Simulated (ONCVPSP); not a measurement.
# californium: one change to an ONCV potential, before and after

ONCVPSP 4.0.1 input, shortened (lines: element, Z, core and valence counts, functional; n l f; lmax; l rc ep ncon nbas qcut; lloc lpopt rc5 dvloc0; l nproj debl; icmod fcfact rcfact), PBE, scalar-relativistic:

```
  Cf 98.00   13    4        4      upf
    1    0    2.00
    2    0    2.00
    2    1    6.00
    3    0    2.00
    3    1    6.00
    3    2   10.00
    4    0    2.00
    4    1    6.00
    4    2   10.00
    4    3   14.00
    5    0    2.00
    5    1    6.00
    5    2   10.00
    5    3   10.00
    6    0    2.00
    6    1    6.00
    7    0    2.00
    3
    0    2.35    0.00    4    7    5.20
    1    2.30    0.00    3    8    6.80
    2    1.90    0.05    4    8    4.60
    3    1.05    0.00    4    9   12.00
    4    5    0.75    0.00
    0    2    0.60
    1    1    3.10
    2    1    2.30
    3    2    1.50
    3    5.50    1.45
```

Change: f: qcut 12.8.

Cutoffs: the cutoffs (Ha) at which the residual kinetic energy of the hardest occupied pseudo-wave falls to 1 and 0.1 mHa per electron; they do not see the model core or the augmentation charge, which bear on the density cutoff. Errors are all-electron minus pseudo energies relative to the spin-unpolarised reference configuration.

Q: What does the change do?

A: The potential gets neither clearly harder nor softer (70 Ha and 227 Ha → 73 Ha and 102 Ha); both files keep a bound ghost (d, p, s); the errors of the 4 common tests hardly move.

| quantity | base | changed |
| --- | --- | --- |
| cutoff, loose | 70 Ha | 73 Ha |
| cutoff, tight | 227 Ha | 102 Ha |
| loose cutoff by channel | s 8.8 Ha, p 13 Ha, f 70 Ha | s 8.8 Ha, p 13 Ha, f 73 Ha |
| bound ghosts | s, p, d | s, p, d |
| GHOST(+) flags under 300 eV | s at 5.1 eV | s at 5.1 eV |
| error for 5f10 6s2 6p6 7s1, meV [ΔE 6.59 eV] | -4.9 | -4.9 |
| error for 5f10 6s2 6p6 7s0, meV [ΔE 18.92 eV] | -14 | -14 |
| error for 5f9 6s2 6p6 7s0, meV [ΔE 44.42 eV] | +65 | +63 |
| error for 5f10 6s2 6p6 6d0.5 7s1.5, meV [ΔE 1.60 eV] | -2.7 | -2.7 |
| s: phases at 2.38 bohr within 0.05 rad from the reference energy up to (Ha; the scan ends near 5) | 0.1 | 0.1 |
| p: phases at 2.34 bohr within 0.05 rad from the reference energy up to (Ha; the scan ends near 5) | 0.3 | 0.3 |
| d: phases at 1.93 bohr within 0.05 rad from the reference energy up to (Ha; the scan ends near 5) | 2.4 | 2.4 |
| f: phases at 1.07 bohr within 0.05 rad from the reference energy up to (Ha; the scan ends near 5) | to the end of the scan | to the end of the scan |
| rms error of d²Exc/dni dnj with the model core, mHa | 2.08 | 2.08 |

 A true bound ghost makes a file unfit for plane-wave use even where its test errors are small: the radial tests pick states by their node count and pass the ghost by.

Two timed runs behind this took 6.1 s of wall time each, on one thread (processor not recorded).
